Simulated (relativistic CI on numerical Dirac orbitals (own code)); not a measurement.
## Ac53+: q coefficients and field-shift factors

These numbers are calculated, not measured: Dirac-Coulomb-Breit CI, orbitals from a KLI potential per configuration, derivatives by finite differences, unscaled Slater integrals, QED left out (own radial code, finite nucleus).

CI space (outside the closed core [Ar] 3d10): 4s²4p⁶, 4s²4p⁵4d, 4s²4p⁵4f, 4s4p⁶4d, 4s4p⁶4f, 4p⁶4d², 4p⁵4d³, 4p⁵4d²4f. Double excitations out of closed p, d and f shells are left out; levels of such configurations are missing from the list, as are those of other unlisted configurations, and high levels can miss mixing partners.

With x = (α/α₀)² − 1 an excitation energy changes as ω = ω₀ + qx; K = 2q/ω₀ is the relative enhancement. Terms are leading LS components, so labels can repeat. The field-shift factor is F = δν/δ⟨r²⟩ for the transition from the lowest level.

Lowest level 4s²4p⁶ ¹S0.

| Level | ω₀ (cm⁻¹) | q (cm⁻¹) | K | F (GHz/fm²) |
| --- | --- | --- | --- | --- |
| 4s²4p⁵4d ³P°0 | 1638181 | 105900 | 0.129 | 38 |
| 4s²4p⁵4d ³P°1 | 1696902 | 120500 | 0.142 | 39.5 |
| 4s²4p⁵4d ³F°3 | 1718691 | 107400 | 0.125 | 35.2 |
| 4s²4p⁵4d ³D°2 | 1734786 | 108500 | 0.125 | 38.1 |
| 4s²4p⁵4d ³F°4 | 2095210 | 536400 | 0.512 | 59.3 |
| 4s²4p⁵4d ¹D°2 | 2122653 | 537700 | 0.507 | 64 |
| 4s²4p⁵4d ³D°3 | 2179647 | 536600 | 0.492 | 65.7 |
| 4s²4p⁵4d ¹P°1 | 2364725 | 566700 | 0.479 | 49.5 |
| 4s²4p⁵4d ³F°2 | 3719751 | 2.836e+06 | 1.52 | -1030 |
| 4s²4p⁵4d ¹P°1 | 3932592 | 2.815e+06 | 1.43 | -1010 |
| 4s²4p⁵4f ³D1 | 4101694 | 613500 | 0.299 | -139 |
| 4s²4p⁵4d ³P°2 | 4143771 | 3.269e+06 | 1.58 | -999 |
| 4s²4p⁵4f ³D2 | 4163879 | 605000 | 0.291 | -30.8 |
| 4s²4p⁵4d ³F°3 | 4170849 | 3.27e+06 | 1.57 | -1000 |
| 4s²4p⁵4f ³G4 | 4178055 | 547600 | 0.262 | 131 |
| 4s²4p⁵4f ³F3 | 4212369 | 554400 | 0.263 | 120 |
| 4s²4p⁵4f ³G5 | 4273651 | 660600 | 0.309 | 140 |
| 4s²4p⁵4f ¹F3 | 4302015 | 683100 | 0.318 | 68.8 |
| 4s²4p⁵4f ³F4 | 4346402 | 663700 | 0.305 | 141 |
| 4s²4p⁵4f ¹D2 | 4358748 | 665000 | 0.305 | 98.4 |
| 4s4p⁶4d ³D1 | 5063087 | 3.069e+06 | 1.21 | -9940 |
| 4s4p⁶4d ³D2 | 5089607 | 3.103e+06 | 1.22 | -10000 |
| 4s4p⁶4d ³D3 | 5450694 | 3.538e+06 | 1.3 | -9950 |

At this charge energies of transitions that change n are usually good to better than 1 %, and those within a shell (Δn = 0) to a few per cent.
